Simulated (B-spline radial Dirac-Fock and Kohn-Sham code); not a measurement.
Successive ionisation energies of francium: Dirac-Fock against NIST

Level of theory: Dirac-Fock energy differences between relaxed states, corrected for Breit and QED terms; a radial B-spline solver. Each value is the difference of the configuration-average energies of two neighbouring ions in their tabulated ground configurations. Correlation and solid-state effects are left out. NIST's values refer to the lowest levels; many for high charge states are themselves semi-empirical or theoretical. Where a p, d or f shell is open in either ion the computed value averages over both j values and all terms, while the table refers to the lowest levels; that difference holds spin-orbit splitting (largest in heavy or highly charged ions), term energies where several electrons share open shells, and correlation, and it can reach 10 % or more.

```
  ion           configuration  computed (eV)  NIST (eV)         kind  NIST − computed (eV)
Fr²³⁺  [Kr] 4d10 4f14 5s2 5p2          643.9   690 ± 30  theoretical                +46.09
Fr²⁴⁺  [Kr] 4d10 4f14 5s2 5p1          674.2   720 ± 40  theoretical                +45.83
Fr²⁵⁺      [Kr] 4d10 4f14 5s2          789.1   810 ± 40  theoretical                +20.91
Fr²⁶⁺      [Kr] 4d10 4f14 5s1          823.6   850 ± 40  theoretical                +26.35
Fr²⁷⁺          [Kr] 4d10 4f14          963.4   910 ± 50  theoretical                -53.36
Fr²⁸⁺          [Kr] 4d10 4f13         1019.7   980 ± 50  theoretical                -39.71
Fr²⁹⁺          [Kr] 4d10 4f12         1077.2  1040 ± 50  theoretical                -37.17
Fr³⁰⁺          [Kr] 4d10 4f11         1135.8  1110 ± 50  theoretical                -25.76
```

Q: Where in this range is the largest relative jump, and why?

A: From Fr²⁴⁺ (674.2 eV) to Fr²⁵⁺ (789.1 eV), a factor of 1.17. The configuration goes from [Kr] 4d10 4f14 5s2 5p1 to [Kr] 4d10 4f14 5s2, so the next electron comes out of a deeper subshell.
